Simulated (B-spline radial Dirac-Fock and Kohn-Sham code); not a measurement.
# Cm: L3-M45M45 lines in intermediate coupling

System: the Cm atom, configuration 1s2 2s2 2p6 3s2 3p6 3d10 4s2 4p6 4d10 4f14 5s2 5p6 5d10 5f7 6s2 6p6 6d1 7s2.

Level of theory: multi-electron Dirac-Fock with separately optimised hole states, Breit and Lamb-shift corrections added in first order; a radial finite-basis atomic code. The two-hole levels come from diagonalising the Coulomb interaction among the jj configurations; intensities are independent-particle Coulomb rates. Kinetic energies are from the vacuum level. No correlation. Open outer shells are spectators and are not coupled to the holes.

```tsv
kinetic energy (eV)	J	leading jj holes (weight)	leading LS term (weight)	intensity (%)
10374.2	0	M4M4 (1.00)	³P0 (0.55)	0.5
10406.2	2	M4M4 (1.00)	³F2 (0.64)	2.7
10609.8	4	M4M5 (1.00)	¹G4 (0.83)	47.2
10610.9	1	M4M5 (1.00)	³P1 (1.00)	0.5
10617.0	2	M4M5 (1.00)	³P2 (0.51)	6.1
10630.1	3	M4M5 (1.00)	³F3 (1.00)	8.0
10803.8	0	M5M5 (1.00)	¹S0 (0.55)	1.5
10831.2	2	M5M5 (1.00)	¹D2 (0.49)	7.8
10842.7	4	M5M5 (1.00)	³F4 (0.83)	25.7
```

The strongest line, by its leading LS label ¹G4, lies at 10609.8 eV. The mean weight of the leading component is 1.00 in jj and 0.71 in LS coupling, so jj labels describe these levels better.

Values without a named source are computed, but for edge energies of neutral atoms, which are taken from tables.
